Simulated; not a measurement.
Consider the formal exchange of groups at a B–C bond: `BBC` + `C[SiH2]C(C)S` → `BB[SiH2]C` + `CC(C)S`.

Isolated molecules relaxed with PBE0-D4/def2-TZVP; ΔE leaves out vibrations. CCSD(T)/CBS adds triple-zeta CCSD(T) − MP2 to the extrapolated MP2 energy (def2 sets, frozen cores). Functionals use def2-TZVPP. B3LYP here is the variant with VWN-RPA as its local correlation; programs differ in this. Each species was taken in one conformer, which may not be the lowest.

`BBC`:

```xyz
9

B    -0.738    1.398   -0.332
B     0.255    0.293    0.359
C     0.361   -1.235    0.046
H    -0.430    2.014   -1.316
H    -1.809    1.673    0.137
H     1.019    0.721    1.194
H    -0.408   -1.650   -0.606
H     1.334   -1.385   -0.445
H     0.417   -1.829    0.964
```

`C[SiH2]C(C)S`:

Cartesian coordinates in Å:
```
C 0.383 -0.086 1.947
Si -0.919 -0.392 0.646
C -0.238 -0.137 -1.097
C 0.369 1.246 -1.299
S 1.066 -1.367 -1.438
H 1.259 -0.712 1.765
H 0.702 0.959 1.949
H -0.008 -0.318 2.940
H -1.432 -1.789 0.736
H -2.072 0.536 0.843
H -1.040 -0.284 -1.826
H -0.384 2.019 -1.129
H 0.752 1.368 -2.316
H 1.198 1.422 -0.609
H 0.364 -2.465 -1.112
```

`BB[SiH2]C`:

Cartesian coordinates in Å:
```
B 1.172 -1.121 1.867
B 1.222 -0.310 0.483
Si -0.474 0.703 0.022
C -1.035 0.360 -1.738
H 1.419 -0.614 2.927
H 0.761 -2.250 1.905
H 2.109 -0.211 -0.315
H -0.120 2.147 0.183
H -1.598 0.428 0.962
H -0.246 0.612 -2.450
H -1.922 0.950 -1.979
H -1.287 -0.695 -1.867
```

`CC(C)S`:

Z-matrix (Å, degrees):
```
C
C 1 1.518
H 1 1.090 2 111.4
H 1 1.094 2 110.6 3 120.1
H 1 1.094 2 110.4 3 -120.8
C 2 1.518 1 112.3 3 178.7
S 2 1.822 1 111.9 3 -54.5
H 2 1.095 1 109.0 3 57.8
H 6 1.094 2 110.6 1 61.2
H 6 1.095 2 110.4 1 -57.9
H 6 1.090 2 111.4 1 -178.7
H 7 1.344 2 96.4 1 -63.5
```

```
             level  ΔE (kJ/mol)  difference from CCSD(T)/CBS
            PBE-D4         28.4                         -8.4
         r2SCAN-D4         32.5                         -4.3
           PBE0-D4         32.6                         -4.2
          B3LYP-D4         37.2                          0.4
           ωB97X-V         36.3                         -0.5
           ωB97M-V         41.3                          4.5
            B2PLYP         36.0                         -0.8
               PBE         25.0                        -11.8
            r2SCAN         31.5                         -5.3
              PBE0         29.5                         -7.3
             B3LYP         31.8                         -5.0
     HF/def2-TZVPP         37.6                          0.8
    MP2/def2-TZVPP         42.5                          5.7
SCS-MP2/def2-TZVPP         40.3                          3.5
   CCSD/def2-TZVPP         35.7                         -1.1
CCSD(T)/def2-TZVPP         35.3                         -1.5
     HF/def2-QZVPP         37.8                          1.0
    MP2/def2-QZVPP         43.4                          6.6
SCS-MP2/def2-QZVPP         41.2                          4.4
      HF/CBS(def2)         37.8                          1.0
     MP2/CBS(def2)         44.0                          7.2
    CCSD/CBS(def2)         37.2                          0.4
       CCSD(T)/CBS         36.8                            0
```

Largest T1 diagnostic among the species: 0.013.

The D4 term adds +5.4 kJ/mol with B3LYP and +3.1 kJ/mol with PBE0; it sums over pairs of atoms, weighted by their polarisabilities, and B3LYP, whose exchange is more repulsive, gets the larger term. From PBE to PBE0 (25 % exact exchange), in def2-TZVPP and without D4, ΔE moves by +4.4 kJ/mol.

CCSD(T)/CBS has its own doubt, a few kJ/mol and more with outer-core shells, so smaller differences from it don't rank the levels.

Wall times of runs on species here (9 to 15 atoms): PBE-D4/def2-TZVPP single point (4 runs), 1.6 to 4 s each on 2 to 4 threads, plus one NVIDIA H100 GPU for one of the runs; B3LYP-D4/def2-TZVPP single point (4 runs), 2.4 to 7.5 s each on 2 to 4 threads, plus one NVIDIA H100 GPU for one of the runs; wB97X-V/def2-TZVPP single point (4 runs), 4.1 to 13 s each on 2 to 4 threads, plus one NVIDIA H100 GPU for one of the runs; wB97M-V/def2-TZVPP single point (4 runs), 6 to 18 s each on 2 to 4 threads, plus one NVIDIA H100 GPU for one of the runs; PBE0-D4/def2-TZVP relaxation (4 runs), 10 s to 1.8 min each on 2 to 4 threads, plus one NVIDIA H100 GPU for one of the runs; PBE0-D4/def2-TZVP vibrational analysis (3 runs), 63 s to 3.5 min each on 2 to 4 threads. They ran on AMD EPYC 7R13 or Arm Neoverse V1 (where recorded). Some hosts and some GPUs were shared, so the times are rough. The program was a development build.
